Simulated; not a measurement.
Basis sets compared for GaMe2Cl (C2H6ClGa). The state is a singlet with charge 0. Geometry PBE-D4/def2-SVP. The program on 4 threads of Arm Neoverse V2 on a shared host; times are rough, and most runs start from earlier orbitals.

Cartesian coordinates in Å:
```
Ga -0.386 0.095 0.361
C 0.638 1.689 -0.182
H 0.416 1.929 -1.243
H 1.727 1.497 -0.103
H 0.371 2.559 0.445
C -0.236 -1.787 -0.203
H 0.688 -2.227 0.226
H -0.164 -1.862 -1.307
H -1.105 -2.372 0.152
Cl -1.948 0.478 1.853
```

Binding counts from free atoms (Ga doublet, C triplet, H doublet, Cl doublet) in the same basis, without a counterpoise term.

```csv
level,functions,energy (Eh),HOMO (eV),LUMO (eV),binding per atom (eV),wall time
HF/STO-3G,43,-2433.8476,-7.93,4.61,–,0.15 s
HF/def2-TZVP,183,-2462.0902,-10.76,1.96,2.74,1.3 s
PBE-D4/def2-SVP,108,-2463.9000,-6.38,-1.57,3.65,0.85 s
PBE-D4/def2-TZVP (with forces),183,-2464.3980,-6.56,-1.71,3.63,1.8 s
r2SCAN-D4/def2-TZVP,183,-2464.8999,-6.85,-1.46,3.61,3.4 s
PBE0-D4/def2-SVP,108,-2463.9993,-7.71,-0.80,3.63,1.2 s
PBE0-D4/def2-TZVP,183,-2464.4909,-7.83,-0.91,3.60,2.3 s
```

Q: Estimate the rows for PBE-D4/def2-TZVPD, r2SCAN-D4/def2-TZVPD, PBE0-D4/def2-TZVPD.

A: 
```tsv
level	functions	energy (Eh)	HOMO (eV)	LUMO (eV)	binding per atom (eV)	wall time
PBE-D4/def2-TZVPD	228	-2464.3997	-6.61	-1.76	3.63	2.4 s
r2SCAN-D4/def2-TZVPD	228	-2464.9010	-6.88	-1.48	3.61	4.8 s
PBE0-D4/def2-TZVPD	228	-2464.4922	-7.86	-0.94	3.61	3.4 s
```
